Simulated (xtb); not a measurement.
Relaxation of HfCl4 in its triplet state, an excited state of this closed-shell, tetrahedral d0 molecule (intended: bonds Hf1–Cl2, Hf1–Cl3, Hf1–Cl4, Hf1–Cl5; every atom displaced at random, sigma 0.30 A). Method: GFN2-xTB in xtb.

```bash
xtb start.xyz --gfn 2 --chrg 0 --uhf 2 --ohess vtight --cycles 600 --iterations 500
```

```xyz
5

Hf     0.228420    -0.196036     0.028175
Cl    -0.034560     0.330149    -2.108323
Cl    -0.016966     1.876809     1.582355
Cl    -2.076216    -0.936540     0.028260
Cl     1.899359    -1.074390     0.469669
```

Output:

```
   -------------------------------------------------
          |                Calculation Setup                |
           -------------------------------------------------

          program call               : xtb start.xyz --gfn 2 --chrg 0 --uhf 2 --ohess vtight --cycles 600 --iterations 500
          coordinate file            : start.xyz


           -------------------------------------------------
          |                 G F N 2 - x T B                 |
           -------------------------------------------------

        Reference                      10.1021/acs.jctc.8b01176
      * Hamiltonian:
        H0-scaling (s, p, d)           1.850000    2.230000    2.230000
        zeta-weighting                 0.500000
      * Dispersion:
        s8                             2.700000
        a1                             0.520000
        a2                             5.000000
        s9                             5.000000
      * Repulsion:
        kExp                           1.500000    1.000000
        rExp                           1.000000
      * Coulomb:
        alpha                          2.000000
        third order                    shell-resolved
        anisotropic                    true
        a3                             3.000000
        a5                             4.000000
        cn-shift                       1.200000
        cn-exp                         4.000000
        max-rad                        5.000000


          ...................................................
          :                      SETUP                      :
          :.................................................:
          :  # basis functions                  50          :
          :  # atomic orbitals                  45          :
          :  # shells                           15          :
          :  # electrons                        32          :
          :  max. iterations                   500          :
          :  Hamiltonian                  GFN2-xTB          :
          :  restarted?                      false          :
          :  GBSA solvation                  false          :
          :  PC potential                    false          :
          :  electronic temp.          300.0000000     K    :
          :  accuracy                    1.0000000          :
          :  -> integral cutoff          0.2500000E+02      :
          :  -> integral neglect         0.1000000E-07      :
          :  -> SCF convergence          0.1000000E-05 Eh   :
          :  -> wf. convergence          0.1000000E-03 e    :
          :  Broyden damping             0.4000000          :
          :  net charge                          0          :
          :  unpaired electrons                  2          :
          ...................................................

 iter      E             dE          RMSdq      gap      omega  full diag
   1    -10.0051246 -0.100051E+02  0.387E+01    0.04       0.0  T
   2    -15.7954220 -0.579030E+01  0.267E+01    0.00       1.0  T
   3    -18.8207861 -0.302536E+01  0.149E+01    0.07       1.0  T
   4    -19.2035235 -0.382737E+00  0.118E+01    0.07       1.0  T
   5    -19.4799868 -0.276463E+00  0.100E+01    0.09       1.0  T
   6    -19.5197416 -0.397547E-01  0.925E+00    0.09       1.0  T
   7    -19.5855369 -0.657953E-01  0.817E+00    0.09       1.0  T
   8    -19.6149774 -0.294405E-01  0.772E+00    0.10       1.0  T
   9    -19.6666760 -0.516986E-01  0.593E+00    0.11       1.0  T
  10    -19.7228167 -0.561407E-01  0.477E+00    0.11       1.0  T
  11    -19.7443522 -0.215355E-01  0.427E+00    0.11       1.0  T
  12    -19.7514896 -0.713740E-02  0.389E+00    0.11       1.0  T
  13    -19.7723417 -0.208522E-01  0.301E+00    0.12       1.0  T
  14    -19.7708036  0.153812E-02  0.308E+00    0.11       1.0  T
  15    -19.7796148 -0.881120E-02  0.241E+00    0.13       1.0  T
  16    -19.7772981  0.231676E-02  0.264E+00    0.13       1.0  T
  17    -19.7890476 -0.117496E-01  0.190E+00    0.13       1.0  T
  18    -19.7989173 -0.986961E-02  0.769E-01    0.13       1.0  T
  19    -19.7969516  0.196566E-02  0.929E-01    0.12       1.0  T
  20    -19.7985470 -0.159543E-02  0.664E-01    0.12       1.0  T
  21    -19.7988642 -0.317169E-03  0.612E-01    0.13       1.0  T
  22    -19.7985740  0.290179E-03  0.692E-01    0.13       1.0  T
  23    -19.8001266 -0.155262E-02  0.200E-01    0.13       1.0  T
  24    -19.8001988 -0.721449E-04  0.144E-01    0.13       1.0  T
  25    -19.8001007  0.980477E-04  0.206E-01    0.13       1.0  T
  26    -19.8002064 -0.105631E-03  0.117E-01    0.13       1.0  T
  27    -19.8002526 -0.462490E-04  0.372E-02    0.13       1.2  T
  28    -19.8002463  0.626425E-05  0.540E-02    0.13       1.0  T
  29    -19.8002501 -0.376175E-05  0.431E-02    0.13       1.0  T
  30    -19.8002549 -0.478567E-05  0.226E-02    0.13       2.0  T
  31    -19.8002533  0.156824E-05  0.309E-02    0.13       1.4  T
[...]

 Mol. C6AA /au·bohr⁶  :       2777.307104
 Mol. C8AA /au·bohr⁸  :     188523.396129
 Mol. α(0) /au        :         89.057666


Wiberg/Mayer (AO) data.
largest (>0.10) Wiberg bond orders for each atom

 ---------------------------------------------------------------------------
     #   Z sym  total        # sym  WBO       # sym  WBO       # sym  WBO
 ---------------------------------------------------------------------------
     1  72 Hf   3.394 --     2 Cl   0.849     4 Cl   0.849     3 Cl   0.848
                             5 Cl   0.848
     2  17 Cl   1.198 --     1 Hf   0.849     4 Cl   0.132     5 Cl   0.110
                             3 Cl   0.107
     3  17 Cl   1.198 --     1 Hf   0.848     5 Cl   0.132     4 Cl   0.110
                             2 Cl   0.107
     4  17 Cl   1.198 --     1 Hf   0.849     2 Cl   0.132     3 Cl   0.110
                             5 Cl   0.107
     5  17 Cl   1.198 --     1 Hf   0.848     3 Cl   0.132     2 Cl   0.110
                             4 Cl   0.107
 ---------------------------------------------------------------------------

Topologies differ in total number of bonds
Writing topology from bond orders to xtbtopo.mol

molecular dipole:
                 x           y           z       tot (Debye)
 q only:       -0.007      -0.077       0.025
   full:       -0.007      -0.083       0.027       0.222
molecular quadrupole (traceless):
                xx          xy          yy          xz          yz          zz
 q only:       -3.006       0.664       5.242      -0.461      -2.691      -2.236
  q+dip:       -3.590       0.787       6.264      -0.570      -3.214      -2.673
   full:       -3.772       0.725       6.636      -0.925      -3.381      -2.864

           -------------------------------------------------
          |                Geometry Summary                 |
           -------------------------------------------------

      molecular mass/u    :      320.2967290
   center of mass at/Å    :       -0.0019938      -0.0222538       0.0071316
  moments of inertia/u·Å² :        0.3662326E+03   0.3853165E+03   0.7508677E+03
rotational constants/cm⁻¹ :        0.4602985E-01   0.4375009E-01   0.2245087E-01

 * 4 selected distances

     #   Z          #   Z                                           value/Å
     1  72 Hf       2  17 Cl                                      2.3018636 (min)
     1  72 Hf       3  17 Cl                                      2.3018964
     1  72 Hf       4  17 Cl                                      2.3020072
     1  72 Hf       5  17 Cl                                      2.3021679 (max)

 * 1 distinct bonds (by element types)

   Z      Z             #   av. dist./Å        max./Å        min./Å
  17 Cl  72 Hf          4     2.3019838     2.3021679     2.3018636

           -------------------------------------------------
          |               Frequency Printout                |
           -------------------------------------------------
 projected vibrational frequencies (cm⁻¹)
eigval :       -0.00    -0.00    -0.00    -0.00     0.00     0.00
eigval :       37.36    41.49    43.58    47.33    63.07   223.51
Molecule has the following symmetry elements: 2*(sigma)
WARNING: These symmetry elements match no point group I know of. Sorry.
Trying fallback mode to highest recognized Axis...
eigval :      249.02   265.01   268.95
 reduced masses (amu)
   1: 65.22   2: 83.01   3: 94.45   4: 66.21   5: 82.81   6: 60.24   7: 98.67   8: 35.48
   9: 35.48  10: 65.11  11: 64.70  12: 35.45  13: 35.53  14: 69.48  15: 69.04
 IR intensities (km·mol⁻¹)
   1:  0.00   2:  0.00   3:  0.02   4:  0.00   5:  0.01   6:  0.00   7:  6.32   8:  0.01
   9:  0.00  10:  0.40  11:  0.22  12:  0.00  13:  0.00  14:  3.21  15:  3.17
 Raman intensities (Ä⁴*amu⁻¹)
   1:  0.00   2:  0.00   3:  0.00   4:  0.00   5:  0.00   6:  0.00   7:  0.00   8:  0.00
   9:  0.00  10:  0.00  11:  0.00  12:  0.00  13:  0.00  14:  0.00  15:  0.00
 output can be read by thermo (or use thermo option).
 writing <g98.out> molden fake output.
 recommended (thermochemical) frequency scaling factor: 1.0
           -------------------------------------------------
          |             Thermodynamic Functions             |
           -------------------------------------------------

c1  symmetry found (for desy threshold:  0.10E+00) used in thermo

          ...................................................
          :                      SETUP                      :
          :.................................................:
          :  # frequencies                           9      :
          :  # imaginary freq.                       0      :
          :  linear?                             false      :
          :  only rotor calc.                    false      :
          :  symmetry                               c1      :
          :  rotational number                       1      :
          :  scaling factor                  1.0000000      :
          :  rotor cutoff                   50.0000000 cm⁻¹ :
          :  imag. cutoff                  -20.0000000 cm⁻¹ :
          :.................................................:

    mode    ω/cm⁻¹     T·S(HO)/kcal·mol⁻¹    T·S(FR)/kcal·mol⁻¹   T·S(vib)
   ------------------------------------------------------------------------
       1     37.36    -1.60841 ( 23.75%)    -1.14265 ( 76.25%)    -1.25329
       2     41.49    -1.54638 ( 32.17%)    -1.11157 ( 67.83%)    -1.25143
       3     43.58    -1.51740 ( 36.59%)    -1.09704 ( 63.41%)    -1.25085
       4     47.33    -1.46868 ( 44.53%)    -1.07261 ( 55.47%)    -1.24898
       5     63.07    -1.29961 ( 71.68%)    -0.98762 ( 28.32%)    -1.21125
       6    223.51    -0.57557 ( 99.75%)    -0.61290 (  0.25%)    -0.57566
       7    249.02    -0.51804 ( 99.84%)    -0.58089 (  0.16%)    -0.51815
       8    265.01    -0.48554 ( 99.87%)    -0.56245 (  0.13%)    -0.48563
       9    268.95    -0.47791 ( 99.88%)    -0.55808 (  0.12%)    -0.47800
   ------------------------------------------------------------------------

   temp. (K)  partition function   enthalpy   heat capacity  entropy
                                   cal/mol     cal/K/mol   cal/K/mol   J/K/mol
 298.15  VIB  0.136E+05             3859.237     14.053     27.749
         ROT  0.786E+06              888.752      2.981     29.958
         INT  0.107E+11             4747.989     17.034     57.708
         TR   0.555E+28             1481.254      4.968     43.168
         TOT                        6229.2433    22.0024   100.8759   422.0649

       T/K    H(0)-H(T)+PV         H(T)/Eh          T*S/Eh         G(T)/Eh
   ------------------------------------------------------------------------
    298.15    0.992693E-02    0.127503E-01    0.479294E-01   -0.351791E-01
   ------------------------------------------------------------------------

         :::::::::::::::::::::::::::::::::::::::::::::::::::::
         ::                  THERMODYNAMIC                  ::
         :::::::::::::::::::::::::::::::::::::::::::::::::::::
         :: total free energy         -19.825592304420 Eh   ::
         ::.................................................::
         :: total energy              -19.790413189817 Eh   ::
         :: zero point energy           0.002823366592 Eh   ::
         :: G(RRHO) w/o ZPVE           -0.038002481195 Eh   ::
         :: G(RRHO) contrib.           -0.035179114603 Eh   ::
         :::::::::::::::::::::::::::::::::::::::::::::::::::::

optimized geometry written to: xtbopt.xyz


           -------------------------------------------------
          | TOTAL ENERGY              -19.790413189817 Eh   |
          | TOTAL ENTHALPY            -19.777662892141 Eh   |
          | TOTAL FREE ENERGY         -19.825592304420 Eh   |
          | GRADIENT NORM               0.000572991931 Eh/α |
          | HOMO-LUMO GAP               0.383845034304 eV   |
           -------------------------------------------------
```

xtb reports convergence, with a residual gradient norm of 0.00057 Eh/bohr and no imaginary frequencies. The triplet keeps its four Hf–Cl bonds and ends nearly square planar; this structure and its frequencies are not those of the tetrahedral singlet ground state.
